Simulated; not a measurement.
Geometry optimisation, DFT PBE-D3(BJ), scalar-relativistic, plane waves, PAW.

Input:

```yaml
crystal:
  lattice:
    - [6.36, 0.0, 0.0]
    - [-3.18, 5.507922, 0.0]
    - [0.0, 0.0, 15.15]
  atoms:
    - { symbol: Mo, position: [0.0, 0.0, 0.169967] }
    - { symbol: S, position: [0.3333333, 0.1666667, 0.2739274] }
    - { symbol: S, position: [0.3333333, 0.1666667, 0.0660066] }
    - { symbol: Mo, position: [0.0, 0.5, 0.169967] }
    - { symbol: S, position: [0.3333333, 0.6666667, 0.2739274] }
    - { symbol: S, position: [0.3333333, 0.6666667, 0.0660066] }
    - { symbol: Mo, position: [0.5, 0.0, 0.169967] }
    - { symbol: S, position: [0.8333333, 0.1666667, 0.2739274] }
    - { symbol: S, position: [0.8333333, 0.1666667, 0.0660066] }
    - { symbol: Mo, position: [0.5, 0.5, 0.169967] }
    - { symbol: S, position: [0.8333333, 0.6666667, 0.2739274] }
    - { symbol: S, position: [0.8333333, 0.6666667, 0.0660066] }
    - { symbol: C, position: [0.8560986, 0.1610472, 0.3960396], spin: 1.0 }
    - { symbol: H, position: [0.6838439, 0.0673065, 0.4323432] }
    - { symbol: O, position: [0.9920891, 0.235053, 0.4587459] }
magnetization:
  spin_polarized: true
basis:
  ecutwfc: 420.0
kpoints:
  mp_grid: { grid: [3, 3, 1] }
hamiltonian:
  xc: pbe
  dispersion: d3bj
scf:
  occupations: { method: fermi_dirac, width: 0.02 }
  lower_state_search: "off"
relax:
  f_tol: 0.03
  max_steps: 60
  adjacent_minimum: "off"
```

Launched with:

```bash
$ dft run input.yaml --threads 4 --pin off --max-ram 10240MiB --backend cpu --events-out ev --progress --plain --runs-dir out
```

Task: Where does it end, and by what steps?

Result: It converged. Limits of this set-up: coarse k mesh, slab without dipole correction. After 16 steps the energy has fallen by 1.126 eV; O15 moved furthest, 1.14 Å.

```json
{"step": "0", "energy less start (eV)": "0.0000", "largest force component (eV/Å)": "3.016", "accepted": "yes"}
{"step": "1", "energy less start (eV)": "-0.5281", "largest force component (eV/Å)": "3.827", "accepted": "yes"}
{"step": "2", "energy less start (eV)": "-0.8077", "largest force component (eV/Å)": "3.306", "accepted": "yes"}
{"step": "3", "energy less start (eV)": "-1.0228", "largest force component (eV/Å)": "0.700", "accepted": "yes"}
{"step": "4", "energy less start (eV)": "-1.0503", "largest force component (eV/Å)": "0.982", "accepted": "yes"}
{"step": "5", "energy less start (eV)": "-1.0760", "largest force component (eV/Å)": "0.504", "accepted": "yes"}
{"step": "6", "energy less start (eV)": "-1.0966", "largest force component (eV/Å)": "0.251", "accepted": "yes"}
{"step": "7", "energy less start (eV)": "-1.1086", "largest force component (eV/Å)": "0.131", "accepted": "yes"}
{"step": "8", "energy less start (eV)": "-1.1099", "largest force component (eV/Å)": "0.770", "accepted": "yes"}
{"step": "9", "energy less start (eV)": "-1.1190", "largest force component (eV/Å)": "0.186", "accepted": "yes"}
{"step": "10", "energy less start (eV)": "-1.1223", "largest force component (eV/Å)": "0.135", "accepted": "yes"}
{"step": "11", "energy less start (eV)": "-1.1251", "largest force component (eV/Å)": "0.074", "accepted": "yes"}
{"step": "12", "energy less start (eV)": "-1.1257", "largest force component (eV/Å)": "0.053", "accepted": "yes"}
{"step": "13", "energy less start (eV)": "-1.1257", "largest force component (eV/Å)": "0.096", "accepted": "no"}
{"step": "14", "energy less start (eV)": "-1.1257", "largest force component (eV/Å)": "0.053", "accepted": "yes"}
{"step": "15", "energy less start (eV)": "-1.1257", "largest force component (eV/Å)": "0.096", "accepted": "no"}
{"step": "16", "energy less start (eV)": "-1.1262", "largest force component (eV/Å)": "0.028", "accepted": "yes"}
```

```xyz
15
Lattice="6.3600 0.0000 0.0000 -3.1800 5.5079 0.0000 0.0000 0.0000 15.1500" Properties=species:S:1:pos:R:3
Mo 0.085 0.143 2.629
S 1.679 1.077 4.177
S 1.672 1.067 1.056
Mo -1.491 2.914 2.584
S 0.110 3.819 4.180
S 0.093 3.834 1.043
Mo 3.263 0.144 2.619
S 4.843 0.998 4.201
S 4.856 1.063 1.062
Mo 1.684 2.910 2.607
S 3.277 3.804 4.168
S 3.279 3.835 1.045
C 4.580 0.276 6.015
H 3.490 0.366 6.213
O 5.469 0.170 6.801
```

Time of the run: 2.2 min on 4 threads of Intel(R) Xeon(R) 6975P-C (Granite Rapids), with other jobs on the host, peak memory 1.3 GiB.
